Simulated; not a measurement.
Species: Si48H52 piece of the [110] wire (charge 0, multiplicity 1).

The numbers are results of PBE-D3(BJ)/def2-SVP run with an electronic-structure code, not measurements.

Input:
```yaml
crystal:
  periodic: [false, false, false]
  atoms:
    - { symbol: Si, position_ang: [1.350803, -1.35059, -0.468659] }
    - { symbol: Si, position_ang: [-0.005404, -2.708508, 0.896319] }
    - { symbol: Si, position_ang: [0.001842, -0.002616, -1.847494] }
    - { symbol: Si, position_ang: [2.709489, -2.706851, -1.829223] }
    - { symbol: Si, position_ang: [2.706501, 0.006784, 0.89733] }
    - { symbol: Si, position_ang: [-1.366127, -4.091159, -0.4339] }
    - { symbol: Si, position_ang: [-1.369684, -1.379044, -3.177176] }
    - { symbol: Si, position_ang: [-1.355955, -1.353796, 2.262876] }
    - { symbol: Si, position_ang: [-1.350474, 1.34736, -0.474116] }
    - { symbol: Si, position_ang: [1.357356, -4.110395, -3.153508] }
    - { symbol: Si, position_ang: [1.359419, -4.068237, 2.247041] }
    - { symbol: Si, position_ang: [1.376139, 1.372057, -3.176043] }
    - { symbol: Si, position_ang: [1.349359, 1.354786, 2.264093] }
    - { symbol: Si, position_ang: [4.1102, -1.352076, -3.154005] }
    - { symbol: Si, position_ang: [4.067643, -1.356989, 2.247661] }
    - { symbol: Si, position_ang: [4.087877, 1.36989, -0.432072] }
    - { symbol: Si, position_ang: [-2.718824, -2.727135, -1.79142] }
    - { symbol: Si, position_ang: [-2.7096, -0.007717, 0.890741] }
    - { symbol: Si, position_ang: [0.026152, -5.459963, -1.751844] }
    - { symbol: Si, position_ang: [-0.137679, -2.884958, -4.503362] }
    - { symbol: Si, position_ang: [-0.004971, 0.001424, 3.623742] }
    - { symbol: Si, position_ang: [0.002834, 2.707718, 0.891689] }
    - { symbol: Si, position_ang: [2.724513, -2.723932, 3.617223] }
    - { symbol: Si, position_ang: [2.880528, 0.139905, -4.503488] }
    - { symbol: Si, position_ang: [2.722842, 2.721564, -1.78943] }
    - { symbol: Si, position_ang: [5.45798, -0.01916, -1.751999] }
    - { symbol: Si, position_ang: [-4.087365, -1.373318, -0.439655] }
    - { symbol: Si, position_ang: [1.360198, -1.361621, 4.972058] }
    - { symbol: Si, position_ang: [1.367424, 4.088031, -0.437207] }
    - { symbol: Si, position_ang: [-2.710118, -5.428952, 0.962013] }
    - { symbol: Si, position_ang: [-2.702032, -2.695294, 3.649071] }
    - { symbol: Si, position_ang: [-2.871145, -0.149117, -4.510051] }
    - { symbol: Si, position_ang: [-2.706312, 2.701826, -1.839096] }
    - { symbol: Si, position_ang: [0.146335, 2.875458, -4.506928] }
    - { symbol: Si, position_ang: [2.689916, 2.700738, 3.651237] }
    - { symbol: Si, position_ang: [5.424175, 2.714416, 0.964795] }
    - { symbol: Si, position_ang: [-4.074186, -4.075252, 2.325598] }
    - { symbol: Si, position_ang: [-4.103582, 1.344723, -3.165313] }
    - { symbol: Si, position_ang: [-4.073935, 1.359048, 2.234799] }
    - { symbol: Si, position_ang: [-1.37312, 1.367353, 4.966213] }
    - { symbol: Si, position_ang: [-1.350999, 4.103702, -3.162068] }
    - { symbol: Si, position_ang: [-1.36605, 4.069792, 2.236172] }
    - { symbol: Si, position_ang: [4.068428, 4.075643, 2.329128] }
    - { symbol: Si, position_ang: [-5.426743, -2.717648, 0.954532] }
    - { symbol: Si, position_ang: [-5.454667, 0.012112, -1.766244] }
    - { symbol: Si, position_ang: [-2.733767, 2.727499, 3.605668] }
    - { symbol: Si, position_ang: [-0.021928, 5.455005, -1.759941] }
    - { symbol: Si, position_ang: [2.709732, 5.427582, 0.958612] }
    - { symbol: H, position_ang: [3.574716, -3.570301, -0.938879] }
    - { symbol: H, position_ang: [2.239388, -4.976048, -4.025706] }
    - { symbol: H, position_ang: [2.212713, -4.951394, 1.370605] }
    - { symbol: H, position_ang: [0.48235, -4.955581, 3.096071] }
    - { symbol: H, position_ang: [4.977506, -2.232429, -4.026198] }
    - { symbol: H, position_ang: [4.954112, -0.478949, 3.096612] }
    - { symbol: H, position_ang: [4.951649, -2.208905, 1.370714] }
    - { symbol: H, position_ang: [-3.581807, -3.593417, -2.682156] }
    - { symbol: H, position_ang: [-0.826045, -6.382182, -2.589722] }
    - { symbol: H, position_ang: [0.888943, -6.304783, -0.847251] }
    - { symbol: H, position_ang: [-1.12607, -3.852193, -5.112085] }
    - { symbol: H, position_ang: [0.573192, -2.179806, -5.628758] }
    - { symbol: H, position_ang: [3.60062, -3.599087, 4.485847] }
    - { symbol: H, position_ang: [2.173138, -0.575439, -5.624793] }
    - { symbol: H, position_ang: [3.845528, 1.127029, -5.11783] }
    - { symbol: H, position_ang: [3.588663, 3.586133, -2.679076] }
    - { symbol: H, position_ang: [6.30472, -0.881774, -0.849062] }
    - { symbol: H, position_ang: [6.3783, 0.83594, -2.588997] }
    - { symbol: H, position_ang: [2.217353, -0.490414, 5.857039] }
    - { symbol: H, position_ang: [0.490492, -2.220133, 5.85717] }
    - { symbol: H, position_ang: [-3.570077, -6.324635, 0.103845] }
    - { symbol: H, position_ang: [-1.828446, -6.304198, 1.818499] }
    - { symbol: H, position_ang: [-3.545547, -1.805596, 4.528896] }
    - { symbol: H, position_ang: [-1.817054, -3.532676, 4.539374] }
    - { symbol: H, position_ang: [-3.835224, -1.137588, -5.123742] }
    - { symbol: H, position_ang: [-2.161301, 0.562647, -5.631974] }
    - { symbol: H, position_ang: [-3.573824, 3.565374, -0.950989] }
    - { symbol: H, position_ang: [-0.562899, 2.167648, -5.63169] }
    - { symbol: H, position_ang: [1.135637, 3.841245, -5.116573] }
    - { symbol: H, position_ang: [1.79964, 3.541872, 4.532709] }
    - { symbol: H, position_ang: [3.528482, 1.815006, 4.539674] }
    - { symbol: H, position_ang: [6.300775, 1.833414, 1.820596] }
    - { symbol: H, position_ang: [6.318583, 3.576278, 0.107206] }
    - { symbol: H, position_ang: [-4.944433, -4.94474, 3.20558] }
    - { symbol: H, position_ang: [-4.968533, 2.223444, -4.041504] }
    - { symbol: H, position_ang: [-4.95452, 2.210332, 1.353825] }
    - { symbol: H, position_ang: [-4.963951, 0.483803, 3.082863] }
    - { symbol: H, position_ang: [-0.505701, 2.227635, 5.851875] }
    - { symbol: H, position_ang: [-2.232125, 0.497806, 5.851012] }
    - { symbol: H, position_ang: [-2.230447, 4.968488, -4.03766] }
    - { symbol: H, position_ang: [-0.491426, 4.959672, 3.085045] }
    - { symbol: H, position_ang: [-2.217324, 4.950357, 1.355208] }
    - { symbol: H, position_ang: [4.937018, 4.945984, 3.209918] }
    - { symbol: H, position_ang: [-6.317176, -3.581496, 0.094685] }
    - { symbol: H, position_ang: [-6.307116, -1.8368, 1.806629] }
    - { symbol: H, position_ang: [-6.370039, -0.845269, -2.606457] }
    - { symbol: H, position_ang: [-6.30679, 0.873725, -0.867337] }
    - { symbol: H, position_ang: [-3.611436, 3.604571, 4.470794] }
    - { symbol: H, position_ang: [-0.885642, 6.301807, -0.858012] }
    - { symbol: H, position_ang: [0.832538, 6.375381, -2.597553] }
    - { symbol: H, position_ang: [1.827823, 6.306956, 1.810632] }
    - { symbol: H, position_ang: [3.573361, 6.319228, 0.099885] }
basis:
  gaussian: { orbitals: def2-svp }
hamiltonian:
  xc: pbe
  dispersion: d3bj
output:
  orbitals: { seedname: orb }
  forces: true
scf:
  lower_state_search: light
magnetization:
  spin_polarized: false
```

Output:

```
Functional definition: PBE
12424 factors; their error is unknown
mean field evaluation 1: about -378672.1544 eV, gradient 4.5e1 eV
mean field evaluation 2: about -378674.2355 eV, gradient 4.6e1 eV
mean field evaluation 4: about -378681.2537 eV, gradient 7.6e0 eV
mean field evaluation 8: about -378681.4636 eV, gradient 5.4e-1 eV
mean field evaluation 16: about -378679.9848 eV, gradient 2.1e-2 eV
mean field -378679.98477459 eV, -13916.2327619536 hartree, gradient 1.4e-5 eV, S^2 0.000000; 0 other end points of the search recorded, 0 dependent functions left out
reference -378679.98490421 eV, -13916.2327667172 hartree; 362, 362 occupied and 762, 762 virtual orbitals, 12424 factors
Total energy: -378689.33217295 eV, -13916.5762725074 hartree
Atom 0 at     1.350803    -1.350590    -0.468659 Å, force    -0.000162     0.001594     0.000224 eV/Å
Atom 1 at    -0.005404    -2.708508     0.896319 Å, force    -0.001413    -0.000073     0.000744 eV/Å
Atom 2 at     0.001842    -0.002616    -1.847494 Å, force    -0.000307    -0.000877    -0.004059 eV/Å
Atom 3 at     2.709489    -2.706851    -1.829223 Å, force    -0.000843     0.001639    -0.002382 eV/Å
Atom 4 at     2.706501     0.006784     0.897330 Å, force     0.000128     0.001586     0.000209 eV/Å
Atom 5 at    -1.366127    -4.091159    -0.433900 Å, force    -0.002964    -0.001922    -0.003231 eV/Å
Atom 6 at    -1.369684    -1.379044    -3.177176 Å, force     0.000624    -0.001636    -0.000479 eV/Å
Atom 7 at    -1.355955    -1.353796     2.262876 Å, force     0.000050     0.000509     0.000657 eV/Å
Atom 8 at    -1.350474     1.347360    -0.474116 Å, force     0.002330     0.000215     0.001274 eV/Å
Atom 9 at     1.357356    -4.110395    -3.153508 Å, force    -0.001874    -0.004675    -0.002228 eV/Å
Atom 10 at     1.359419    -4.068237     2.247041 Å, force    -0.000089     0.000624    -0.003148 eV/Å
Atom 11 at     1.376139     1.372057    -3.176043 Å, force     0.001259    -0.000195     0.000397 eV/Å
Atom 12 at     1.349359     1.354786     2.264093 Å, force    -0.000321    -0.000755    -0.000693 eV/Å
Atom 13 at     4.110200    -1.352076    -3.154005 Å, force     0.004644     0.004518     0.000454 eV/Å
Atom 14 at     4.067643    -1.356989     2.247661 Å, force    -0.000751     0.000906    -0.003978 eV/Å
Atom 15 at     4.087877     1.369890    -0.432072 Å, force     0.001154     0.001020    -0.001554 eV/Å
Atom 16 at    -2.718824    -2.727135    -1.791420 Å, force     0.001729     0.001582    -0.000711 eV/Å
Atom 17 at    -2.709600    -0.007717     0.890741 Å, force     0.000389    -0.001452     0.000795 eV/Å
Atom 18 at     0.026152    -5.459963    -1.751844 Å, force     0.000731     0.000169     0.000655 eV/Å
Atom 19 at    -0.137679    -2.884958    -4.503362 Å, force    -0.004349     0.001383    -0.002017 eV/Å
Atom 20 at    -0.004971     0.001424     3.623742 Å, force     0.000732     0.002321    -0.001648 eV/Å
Atom 21 at     0.002834     2.707718     0.891689 Å, force    -0.000102    -0.001299     0.001892 eV/Å
Atom 22 at     2.724513    -2.723932     3.617223 Å, force     0.001383    -0.000063     0.000428 eV/Å
Atom 23 at     2.880528     0.139905    -4.503488 Å, force     0.001085     0.001133    -0.004618 eV/Å
Atom 24 at     2.722842     2.721564    -1.789430 Å, force    -0.000558    -0.000222    -0.000226 eV/Å
Atom 25 at     5.457980    -0.019160    -1.751999 Å, force    -0.001019    -0.001854     0.000703 eV/Å
Atom 26 at    -4.087365    -1.373318    -0.439655 Å, force    -0.002084    -0.004159    -0.003193 eV/Å
Atom 27 at     1.360198    -1.361621     4.972058 Å, force    -0.000199     0.000139     0.000523 eV/Å
Atom 28 at     1.367424     4.088031    -0.437207 Å, force     0.001823     0.000385    -0.002003 eV/Å
Atom 29 at    -2.710118    -5.428952     0.962013 Å, force    -0.000289     0.000861     0.001531 eV/Å
Atom 30 at    -2.702032    -2.695294     3.649071 Å, force    -0.001711    -0.000957    -0.000041 eV/Å
Atom 31 at    -2.871145    -0.149117    -4.510051 Å, force    -0.000966    -0.005420    -0.002830 eV/Å
Atom 32 at    -2.706312     2.701826    -1.839096 Å, force    -0.000298    -0.002287    -0.002772 eV/Å
Atom 33 at     0.146335     2.875458    -4.506928 Å, force     0.004665    -0.000479    -0.003135 eV/Å
Atom 34 at     2.689916     2.700738     3.651237 Å, force     0.000634     0.000579     0.000231 eV/Å
Atom 35 at     5.424175     2.714416     0.964795 Å, force    -0.001294     0.000025     0.000640 eV/Å
Atom 36 at    -4.074186    -4.075252     2.325598 Å, force    -0.000508    -0.001535    -0.003676 eV/Å
Atom 37 at    -4.103582     1.344723    -3.165313 Å, force    -0.003970    -0.000801    -0.001475 eV/Å
Atom 38 at    -4.073935     1.359048     2.234799 Å, force    -0.000097    -0.000403    -0.003091 eV/Å
Atom 39 at    -1.373120     1.367353     4.966213 Å, force     0.001792    -0.000760     0.001084 eV/Å
Atom 40 at    -1.350999     4.103702    -3.162068 Å, force     0.002155     0.004689    -0.001378 eV/Å
Atom 41 at    -1.366050     4.069792     2.236172 Å, force     0.003536    -0.001904    -0.004646 eV/Å
Atom 42 at     4.068428     4.075643     2.329128 Å, force     0.001574     0.000287    -0.002720 eV/Å
Atom 43 at    -5.426743    -2.717648     0.954532 Å, force     0.000452     0.000513     0.001081 eV/Å
Atom 44 at    -5.454667     0.012112    -1.766244 Å, force    -0.000566     0.001436     0.001030 eV/Å
Atom 45 at    -2.733767     2.727499     3.605668 Å, force    -0.002227     0.001849     0.000642 eV/Å
Atom 46 at    -0.021928     5.455005    -1.759941 Å, force    -0.000193     0.000608     0.001054 eV/Å
Atom 47 at     2.709732     5.427582     0.958612 Å, force     0.000544     0.000461     0.001459 eV/Å
Atom 48 at     3.574716    -3.570301    -0.938879 Å, force     0.000768    -0.000894    -0.001935 eV/Å
Atom 49 at     2.239388    -4.976048    -4.025706 Å, force     0.001625     0.000325     0.001276 eV/Å
Atom 50 at     2.212713    -4.951394     1.370605 Å, force     0.000942     0.000001     0.000452 eV/Å
Atom 51 at     0.482350    -4.955581     3.096071 Å, force     0.001213     0.000257     0.000597 eV/Å
Atom 52 at     4.977506    -2.232429    -4.026198 Å, force    -0.000710    -0.001955     0.000450 eV/Å
Atom 53 at     4.954112    -0.478949     3.096612 Å, force    -0.000343    -0.001966     0.001113 eV/Å
Atom 54 at     4.951649    -2.208905     1.370714 Å, force     0.000013    -0.001145     0.000902 eV/Å
Atom 55 at    -3.581807    -3.593417    -2.682156 Å, force    -0.001871    -0.001137     0.002678 eV/Å
Atom 56 at    -0.826045    -6.382182    -2.589722 Å, force    -0.001051    -0.000096     0.001615 eV/Å
Atom 57 at     0.888943    -6.304783    -0.847251 Å, force     0.000979     0.000820    -0.000577 eV/Å
Atom 58 at    -1.126070    -3.852193    -5.112085 Å, force     0.004753     0.001637     0.002349 eV/Å
Atom 59 at     0.573192    -2.179806    -5.628758 Å, force    -0.001403    -0.002616     0.003701 eV/Å
Atom 60 at     3.600620    -3.599087     4.485847 Å, force    -0.000585     0.000200     0.001224 eV/Å
Atom 61 at     2.173138    -0.575439    -5.624793 Å, force     0.002386     0.003899     0.004337 eV/Å
Atom 62 at     3.845528     1.127029    -5.117830 Å, force    -0.002538    -0.004691     0.003099 eV/Å
Atom 63 at     3.588663     3.586133    -2.679076 Å, force     0.000982     0.001397     0.001939 eV/Å
Atom 64 at     6.304720    -0.881774    -0.849062 Å, force    -0.000352    -0.000661     0.000019 eV/Å
Atom 65 at     6.378300     0.835940    -2.588997 Å, force     0.000265     0.000391     0.000768 eV/Å
Atom 66 at     2.217353    -0.490414     5.857039 Å, force     0.000093    -0.000740     0.000463 eV/Å
Atom 67 at     0.490492    -2.220133     5.857170 Å, force     0.000491    -0.000384     0.000648 eV/Å
Atom 68 at    -3.570077    -6.324635     0.103845 Å, force     0.000053     0.000209     0.000021 eV/Å
Atom 69 at    -1.828446    -6.304198     1.818499 Å, force     0.000917    -0.000239    -0.000082 eV/Å
Atom 70 at    -3.545547    -1.805596     4.528896 Å, force     0.000512     0.000019     0.000114 eV/Å
Atom 71 at    -1.817054    -3.532676     4.539374 Å, force     0.000970     0.000174    -0.000581 eV/Å
Atom 72 at    -3.835224    -1.137588    -5.123742 Å, force     0.002527     0.004835     0.003177 eV/Å
Atom 73 at    -2.161301     0.562647    -5.631974 Å, force    -0.002505    -0.001829     0.004341 eV/Å
Atom 74 at    -3.573824     3.565374    -0.950989 Å, force     0.000001     0.001344    -0.003570 eV/Å
Atom 75 at    -0.562899     2.167648    -5.631690 Å, force     0.001387     0.002884     0.003677 eV/Å
Atom 76 at     1.135637     3.841245    -5.116573 Å, force    -0.005408    -0.001846     0.002996 eV/Å
Atom 77 at     1.799640     3.541872     4.532709 Å, force     0.000367     0.000292     0.000421 eV/Å
Atom 78 at     3.528482     1.815006     4.539674 Å, force    -0.000121    -0.000449     0.000039 eV/Å
Atom 79 at     6.300775     1.833414     1.820596 Å, force    -0.000211    -0.000939    -0.000164 eV/Å
Atom 80 at     6.318583     3.576278     0.107206 Å, force    -0.000218     0.000044     0.000039 eV/Å
Atom 81 at    -4.944433    -4.944740     3.205580 Å, force    -0.000076    -0.000042     0.000683 eV/Å
Atom 82 at    -4.968533     2.223444    -4.041504 Å, force    -0.000189     0.002227     0.001540 eV/Å
Atom 83 at    -4.954520     2.210332     1.353825 Å, force    -0.000033     0.001019     0.000152 eV/Å
Atom 84 at    -4.963951     0.483803     3.082863 Å, force     0.000468     0.000885     0.000798 eV/Å
Atom 85 at    -0.505701     2.227635     5.851875 Å, force     0.000001    -0.000051     0.000223 eV/Å
Atom 86 at    -2.232125     0.497806     5.851012 Å, force    -0.001238     0.001053     0.000139 eV/Å
Atom 87 at    -2.230447     4.968488    -4.037660 Å, force    -0.002290    -0.000318     0.001001 eV/Å
Atom 88 at    -0.491426     4.959672     3.085045 Å, force    -0.001598    -0.000068     0.001025 eV/Å
Atom 89 at    -2.217324     4.950357     1.355208 Å, force    -0.001992     0.000097     0.001030 eV/Å
Atom 90 at     4.937018     4.945984     3.209918 Å, force    -0.000618     0.000458     0.000754 eV/Å
Atom 91 at    -6.317176    -3.581496     0.094685 Å, force     0.000693     0.000807     0.000828 eV/Å
Atom 92 at    -6.307116    -1.836800     1.806629 Å, force    -0.000290     0.000947    -0.000624 eV/Å
Atom 93 at    -6.370039    -0.845269    -2.606457 Å, force     0.000257    -0.000321     0.002095 eV/Å
Atom 94 at    -6.306790     0.873725    -0.867337 Å, force     0.001518     0.001316    -0.001151 eV/Å
Atom 95 at    -3.611436     3.604571     4.470794 Å, force    -0.000125    -0.000878     0.001154 eV/Å
Atom 96 at    -0.885642     6.301807    -0.858012 Å, force    -0.001075    -0.001353    -0.001587 eV/Å
Atom 97 at     0.832538     6.375381    -2.597553 Å, force     0.000226     0.000201     0.001022 eV/Å
Atom 98 at     1.827823     6.306956     1.810632 Å, force    -0.001230    -0.000288    -0.000281 eV/Å
Atom 99 at     3.573361     6.319228     0.099885 Å, force    -0.000597    -0.000135    -0.000123 eV/Å
Dipole moment:    -0.000324     0.000453    -0.004153 e Å
```
